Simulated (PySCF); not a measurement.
All values below come from TPSSh-D3(BJ)/def2-TZVP // TPSS-D3(BJ)/def2-SVP (PySCF). Isolated molecules, 0 K electronic values unless said otherwise. One relaxed conformer stands for a flexible species; it need not be the lowest. 

Reference species: [Zn(Cl)(N(CH3)2)] (neutral, multiplicity 1).

```
Item              Value
-------------  --------
LUMO           -1.29 eV
HOMO–LUMO gap   4.18 eV
HOMO           -5.47 eV
```

Changed species: [Zn(Cl)2] (0 of 2 Cl replaced by N(CH3)2; the reference has 1 of 2 Cl replaced by N(CH3)2).

Q: What does the change do to the LUMO, HOMO–LUMO gap and HOMO?

A: the LUMO drops by 0.87 eV, to -2.16 eV; the HOMO–LUMO gap increases by 2.05 eV, to 6.23 eV; the HOMO falls by 2.92 eV, to -8.39 eV.
